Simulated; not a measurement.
An input meant for SnMeEt3 (C7H18Sn) (charge 0, singlet; atoms displaced at random, 0.03 Å in each coordinate).

```yaml
crystal:
  periodic: [false, false, false]
  atoms:
    - {symbol: Sn, position_ang: [-0.027464, 0.013961, -0.025388]}
    - {symbol: C, position_ang: [-0.020327, -0.001464, 2.226090]}
    - {symbol: D, position_ang: [0.439266, -0.953886, 2.577695]}
    - {symbol: H, position_ang: [-1.036207, 0.091643, 2.592527]}
    - {symbol: H, position_ang: [0.507829, 0.874651, 2.618390]}
    - {symbol: C, position_ang: [2.064846, -0.065960, -0.693768]}
    - {symbol: C, position_ang: [2.836913, -1.268185, -0.109911]}
    - {symbol: H, position_ang: [2.580951, 0.889248, -0.373994]}
    - {symbol: H, position_ang: [2.069378, -0.017592, -1.746302]}
    - {symbol: H, position_ang: [3.868333, -1.270688, -0.472190]}
    - {symbol: H, position_ang: [2.893845, -1.343436, 0.924049]}
    - {symbol: H, position_ang: [2.380779, -2.218394, -0.531493]}
    - {symbol: C, position_ang: [-1.037123, 1.792673, -0.666991]}
    - {symbol: C, position_ang: [-0.301236, 3.083302, -0.211615]}
    - {symbol: H, position_ang: [-2.034294, 1.826716, -0.356867]}
    - {symbol: H, position_ang: [-1.075396, 1.745768, -1.791586]}
    - {symbol: H, position_ang: [-0.790060, 3.970085, -0.530064]}
    - {symbol: H, position_ang: [-0.243750, 3.102555, 0.894468]}
    - {symbol: H, position_ang: [0.710327, 3.165363, -0.592697]}
    - {symbol: C, position_ang: [-1.071069, -1.765006, -0.755455]}
    - {symbol: C, position_ang: [-2.559596, -1.802639, -0.353081]}
    - {symbol: H, position_ang: [-0.528675, -2.660359, -0.330532]}
    - {symbol: H, position_ang: [-0.987013, -1.787289, -1.796494]}
    - {symbol: H, position_ang: [-3.056325, -2.653579, -0.671000]}
    - {symbol: H, position_ang: [-2.622877, -1.758800, 0.747123]}
    - {symbol: H, position_ang: [-3.057013, -0.898217, -0.699782]}
basis:
  gaussian: {orbitals: def2-SVP}
hamiltonian: {xc: {name: LC-wPBE}}
```

```sh
$ dft run in.yaml --threads 6 --pin off --events-out ev --progress --plain --max-ram 7833MiB
```

Question: Predict how the program answers.

Answer: The input was rejected before any iteration. An element symbol is wrong.
```
Error: YAML parse error: error: line 6 column 16: `D` is not an element symbol (H … Og, case-exact)
 --> <input>:6:16
4 |     - {symbol: Sn, position_ang: [-0.027464, 0.013961, -0.025388]}
5 |     - {symbol: C, position_ang: [-0.020327, -0.001464, 2.226090]}
6 |     - {symbol: D, position_ang: [0.439266, -0.953886, 2.577695]}
7 |     - {symbol: H, position_ang: [-1.036207, 0.091643, 2.592527]}
8 |     - {symbol: H, position_ang: [0.507829, 0.874651, 2.618390]}
```

Cost: the run behind this (26 atoms in its input) lasted 0.05 s of wall time on 6 threads of AMD EPYC 7R43. The host was shared, and the program was a development build.
